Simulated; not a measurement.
Reactions of `CC[O][GeH]([O]C)[O]C`.

Calculated with an electronic-structure code (gas phase, PBE0-D4/def2-TZVP geometries, no zero-point term in ΔE). CCSD(T)/CBS is the MP2 limit (def2-TZVPP, def2-QZVPP) plus CCSD(T) − MP2 in def2-TZVPP, frozen cores. This one scheme is used for every species, atoms too. DFT in def2-TZVPP. Open shells (•) are unrestricted, without spin–orbit coupling. Spin–orbit coupling would lower the free atoms: a little for C, O; clearly for Ge. def2 core potentials past Kr. Bonds to Ge, Sb are less sure, by a few kJ/mol each and by 10 to 20 or more in all where they break to atoms, as the def2 sets lack core-valence functions. Scalar relativity is left out up to krypton. Each species was taken in one conformer, which may not be the lowest.

```
                                                                               reaction  CCSD(T)/CBS(def2) (kcal/mol)
                 `CC[O][GeH]([O]C)[O]C` + `CC(C)N` → `C[O][GeH]([NH]C(C)C)[O]C` + `CCO`                             ?
                            `CC[O][GeH]([O]C)[O]C` + H–F → `C[O][GeH]([F])[O]C` + `CCO`                          -6.2
                                        `CC[O][GeH]([O]C)[O]C` → `C[O][Ge][O]C` + `CCO`                          18.9
`CC[O][GeH]([O]C)[O]C` + `[SiH3][SbH][Cl]` → `C[O][GeH]([Cl])[O]C` + `CC[O][SbH][SiH3]`                           6.7
                           `CC[O][GeH]([O]C)[O]C` + H₂O → `C[O][GeH]([OH])[O]C` + `CCO`                             ?
                      `CC[O][GeH]([O]C)[O]C` + `CCCF` → `C[O][GeH]([F])[O]C` + `CCCOCC`                          -8.7
     `CC[O][GeH]([O]C)[O]C` + `CCC(C)C(=O)O` → `CCOC(=O)C(C)CC` + `C[O][GeH]([OH])[O]C`                          -3.8
                                     `CC[O][GeH]([O]C)[O]C` → 4 C• + Ge• + 12 H• + 3 O•                        1821.7
                           `CC[O][GeH]([O]C)[O]C` + H₂S → `C[O][GeH]([SH])[O]C` + `CCO`                             ?
                           `CC[O][GeH]([O]C)[O]C` + HCl → `C[O][GeH]([Cl])[O]C` + `CCO`                          -8.9
```

(1) Fill in the missing values. (Estimate.)

Largest T1 diagnostic: 0.015, for `C[O][Ge][O]C`.

## Answers

(1) The program gave: `CC[O][GeH]([O]C)[O]C` + `CC(C)N` → `C[O][GeH]([NH]C(C)C)[O]C` + `CCO`: +7.8 kcal/mol; `CC[O][GeH]([O]C)[O]C` + H₂O → `C[O][GeH]([OH])[O]C` + `CCO`: +0.6 kcal/mol; `CC[O][GeH]([O]C)[O]C` + H₂S → `C[O][GeH]([SH])[O]C` + `CCO`: -1.8 kcal/mol.

Wall-clock times of runs on species here (2 to 24 atoms): CCSD(T)/def2-QZVPP single point (4 runs), 0.75 to 8 s each on 2 threads; MP2/def2-QZVPP single point (15 runs), 4.2 to 23 s each on 2 to 6 threads, plus one NVIDIA H100 GPU for 10 of the runs; CCSD(T)/def2-TZVPP single point (19 runs), 0.25 s to 4.5 min each on 2 to 6 threads, plus one NVIDIA H100 GPU for 10 of the runs; PBE0-D4/def2-TZVP vibrational analysis (9 runs), 0.8 s to 2 min each on 2 to 4 threads. They ran on various AMD EPYC, Arm Neoverse and Intel Xeon processors (where recorded). Some hosts and some GPUs were shared with other jobs. The program was a development build.
